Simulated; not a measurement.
An input meant for Rb2F2⁺ (charge 1, doublet).

```yaml
crystal:
  periodic: [false, false, false]
  atoms:
    - {symbol: Rb, position_ang: [-2.095972, -0.092738, -1.327083]}
    - {symbol: Rb, position_ang: [2.096988, 0.091717, 1.325530]}
    - {symbol: F, position_ang: [-0.174993, -0.898343, 0.339088]}
    - {symbol: F, position_ang: [0.173977, 0.899364, -0.337534]}
basis:
  gaussian: {orbitals: def2-TZVP}
total_charge: -2
hamiltonian: {xc: {name: HSE06}, dispersion: d3bjatm}
scf: {lower_state_search: off}
output: {forces: true}
```

```sh
$ dft run in.yaml --threads 4 --pin off --events-out ev --progress --plain --max-ram 3916MiB
```

It prints (some lines left out):

```
Functional definition: HSE06
960 factors; their error is unknown
198 factors; integrals over basis functions are off by at most 2.0e-5 eV
mean field evaluation 1: about -5902.9655 eV, gradient 2.4e2 eV
mean field evaluation 2: about -4665.7539 eV, gradient 9.4e2 eV
mean field evaluation 4: about -5782.4321 eV, gradient 7.3e2 eV
mean field evaluation 8: about -6634.2694 eV, gradient 1.2e2 eV
mean field evaluation 16: about -6741.6744 eV, gradient 2.7e-1 eV
mean field -6741.67518482 eV, -247.7519933706 hartree, gradient 2.6e-6 eV, S^2 0.000000; 0 other end points of the search recorded, 0 dependent functions left out
reference -6741.67521019 eV, -247.7519943030 hartree; 19, 19 occupied and 109, 109 virtual orbitals, 960 factors
Total energy: -6741.72777463 eV, -247.7539260106 hartree
Atom 0 at    -2.095972    -0.092738    -1.327083 Å, force     0.998169     0.044529     0.632574 eV/Å
Atom 1 at     2.096988     0.091717     1.325530 Å, force    -0.999166    -0.043337    -0.631010 eV/Å
Atom 2 at    -0.174993    -0.898343     0.339088 Å, force    -0.856113    -4.413396     1.660110 eV/Å
Atom 3 at     0.173977     0.899364    -0.337534 Å, force     0.857109     4.412204    -1.661674 eV/Å
Dipole moment:    -0.001149     0.001072     0.001778 e Å
Checks for a lower state left out: stability, starts, cluster_reference, orbital_swaps, neighbouring_geometries, increment
```

(1) Something in this input is off. What?

## Answers

(1) The charge is far from what the species holds (-2 typed, 1 meant). The run converged. The result belongs to that input, not to the species as meant. The highest occupied level of an anion often lies above zero with these methods, and sets without diffuse functions describe the outer electron poorly.

The run behind this (4 atoms in its input) took 2.3 s (wall time) on 4 threads of Arm Neoverse V2. The host was shared, and the program was a development build.
